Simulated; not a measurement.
Basis sets compared for [WS(OMe)4]- (C4H12O4SW⁻). Total charge -1; doublet. Geometry PBE-D4/def2-SVP. The program on 4 threads of Arm Neoverse V1 on a shared host; times are rough, and most runs start from earlier orbitals.

```xyz
22

W     0.2650    0.5119    0.1167
S     1.2464    2.4248    0.5521
O     0.3117   -0.6190    1.7453
C     1.3562   -1.4226    2.2074
H     0.9535   -2.2988    2.7761
H     2.0252   -0.8566    2.9051
H     1.9900   -1.8029    1.3724
O     1.6288   -0.7611   -0.5591
C     2.1392   -0.8618   -1.8552
H     1.3879   -0.5625   -2.6230
H     2.4657   -1.9115   -2.0666
H     3.0358   -0.2040   -1.9905
O    -0.3593    0.5265   -1.7657
C    -1.5257    1.0970   -2.2810
H    -1.8615    0.5422   -3.1943
H    -1.3566    2.1623   -2.5857
H    -2.3555    1.0911   -1.5355
O    -1.6656    0.6859    0.5416
C    -2.2817    0.5816    1.7904
H    -1.7370   -0.1185    2.4665
H    -3.3354    0.2204    1.6780
H    -2.3272    1.5756    2.3051
```

In the def2 sets W takes a core potential; there is no spin–orbit coupling. At PBE-D4/def2-SVP, PBE-D4/def2-SVPD the highest occupied level of the charge -1 doublet lies above zero (up to 1.25 eV). It is a level of α spin, whose loss leaves a singlet; that state wasn't run at this geometry and level. The electron is either unbound and held by the finite basis, or the level is raised by self-interaction error. No other spin state of charge -1 was run.

```tsv
level	functions	energy (Eh)	HOMO (eV)	LUMO (eV)	wall time
PBE-D4/def2-SVP	222	-924.9329	1.25	2.54	9.5 s
PBE0-D4/def2-SVP	222	-924.9187	-0.47	3.45	14 s
```

(1) Estimate the rows for PBE-D4/def2-SVPD, PBE0-D4/def2-SVPD.

Results:

(1) 
```json
{"level": "PBE-D4/def2-SVPD", "functions": "330", "energy (Eh)": "-924.9792", "HOMO (eV)": "0.85", "LUMO (eV)": "2.12", "wall time": "21 s"}
{"level": "PBE0-D4/def2-SVPD", "functions": "330", "energy (Eh)": "-924.9588", "HOMO (eV)": "-0.77", "LUMO (eV)": "2.92", "wall time": "50 s"}
```
